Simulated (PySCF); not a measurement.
Isomers of C3H7BO2, mass 86.054 u with the commonest isotopes. Level of theory: PBE0-D3(BJ)/def2-SVP geometry optimisation, gas phase (PySCF). One conformer each, none proved a minimum here; rigid rotors.

Problem. Order these by out-of-plane moment Σ m c² = (Ia + Ib − Ic)/2, smallest first.
A. `[CH2:1]=[CH:2][CH2:3][B:4]([OH:5])[OH:6]` with C1–C2–C3–B4 -110°, C2–C3–B4–O5 -70°, C3–B4–O5–H 177°, C3–B4–O6–H -178°
B. `[BH:1]1[O:2][CH2:3][CH2:4][CH2:5][O:6]1` with O6–B1–O2–C3 0°, B1–O2–C3–C4 -27°, O2–C3–C4–C5 52°, C3–C4–C5–O6 -52°
C. `[OH:1][B:2]([OH:3])[CH:4]1[CH2:5][CH2:6]1` with H–O1–B2–O3 0°, O1–B2–O3–H 180°, O1–B2–C4–C5 34°

Solution. B (8.27 u·Å²), C (19.63 u·Å²), A (21.37 u·Å²).

Problem. Order these by rotational constant B, smallest first.
A. `[BH:1]1[O:2][CH2:3][CH2:4][CH2:5][O:6]1` with O6–B1–O2–C3 0°, B1–O2–C3–C4 -27°, O2–C3–C4–C5 52°, C3–C4–C5–O6 -52°
B. `[CH2:1]=[CH:2][CH2:3][B:4]([OH:5])[OH:6]` with C1–C2–C3–B4 -110°, C2–C3–B4–O5 -70°, C3–B4–O5–H 177°, C3–B4–O6–H -178°
C. `[OH:1][B:2]([OH:3])[CH:4]1[CH2:5][CH2:6]1` with H–O1–B2–O3 0°, O1–B2–O3–H 180°, O1–B2–C4–C5 34°

Solution. B (2102 MHz), C (2500 MHz), A (4872 MHz).

Problem. Order these by radius of gyration √(Σ m r²/M), largest first.
A. `[OH:1][B:2]([OH:3])[CH:4]1[CH2:5][CH2:6]1` with H–O1–B2–O3 0°, O1–B2–O3–H 180°, O1–B2–C4–C5 34°
B. `[CH2:1]=[CH:2][CH2:3][B:4]([OH:5])[OH:6]` with C1–C2–C3–B4 -110°, C2–C3–B4–O5 -70°, C3–B4–O5–H 177°, C3–B4–O6–H -178°
C. `[BH:1]1[O:2][CH2:3][CH2:4][CH2:5][O:6]1` with O6–B1–O2–C3 0°, B1–O2–C3–C4 -27°, O2–C3–C4–C5 52°, C3–C4–C5–O6 -52°

Solution. B (1.863 Å), A (1.726 Å), C (1.492 Å).

| SMILES | point group | Ia (u·Å²) | Ib (u·Å²) | Ic (u·Å²) | κ | μa (D) | μb (D) | μc (D) |
| --- | --- | --- | --- | --- | --- | --- | --- | --- |
| C=CCB(O)O | C1 | 79.70 | 240.46 | 277.42 | -0.88 | 2.77 | 0.09 | 1.20 |
| B1OCCCO1 | Cs | 96.18 | 103.73 | 183.38 | 0.69 | 0.02 | 3.12 | 0.37 |
| OB(O)C1CC1 | Cs | 73.71 | 202.15 | 236.60 | -0.85 | 0.38 | 1.31 | 0.00 |

Run times: 3 timed runs behind this (PBE0-D3(BJ)/def2-SVP geometry optimisation; inputs of 13 atoms) took 19 to 33 s of wall time each, on one thread of Arm Neoverse V2 or Intel Xeon Platinum 8488C (where recorded). Some hosts were shared with other jobs, which can slow a run.
